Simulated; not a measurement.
Reactions of H$_{4}$SSiTe, SMILES `S[SiH2][TeH]`.

Computed with an electronic-structure code on PBE0-D4/def2-TZVP structures; ΔE is electronic, products minus reactants. CCSD(T)/CBS adds triple-zeta CCSD(T) − MP2 to the extrapolated MP2 energy (def2 sets, frozen cores). This one scheme is used for every species. Elements past krypton have def2 core potentials. For Ge, Se, Te outer-core shells are correlated without core-valence functions, which leaves a few kJ/mol of doubt a bond. Scalar relativity is left out up to krypton. Each species was taken in one conformer, which may not be the lowest.

Q: Order these by ΔE at CCSD(T)/CBS, lowest first. (Best estimate.)
A. `S[SiH2][TeH]` + `[OH][GeH2][GeH3]` → `[GeH3][TeH]` + `[OH][GeH2][SiH2]S`
B. `S[SiH2][TeH]` + H₂ → `[SiH3][TeH]` + H₂S
C. `S[SiH2][TeH]` → `[SiH]S` + H₂Te
D. `S[SiH2][TeH]` + `[OH][AlH2]` → `[AlH2][O][SiH2]S` + H₂Te
E. `S[SiH2][TeH]` + `CO[Si](C)(O)F` → `C[Si](O)(F)[TeH]` + `CO[SiH2]S`
F. `S[SiH2][TeH]` + `[NH2][AlH][SiH2]O` → `O[SiH2]S` + `[NH2][AlH][SiH2][TeH]`
G. `S[SiH2][TeH]` + H₂Se → `[SeH][SiH2][TeH]` + H₂S
H. `S[SiH2][TeH]` + `FC1CO1` → `FC1([TeH])CO1` + `[SiH3]S`

A: D (-58.3 kJ/mol), F (-39.8 kJ/mol), G (-6.3 kJ/mol), A (+9.2 kJ/mol), E (+27.9 kJ/mol), B (+40.2 kJ/mol), H (+110.4 kJ/mol), C (+226.3 kJ/mol).

Largest T1 diagnostic: 0.016, for `[SiH]S`.

Wall-clock times of runs on species here: PBE0-D4/def2-TZVP vibrational analysis (18 runs), 0.15 s to 2.3 min each. They ran on 2 to 4 threads of various AMD EPYC, Arm Neoverse and Intel Xeon processors (where recorded), plus one NVIDIA H100 GPU for one of the runs. Some shared hosts and GPUs; development build.
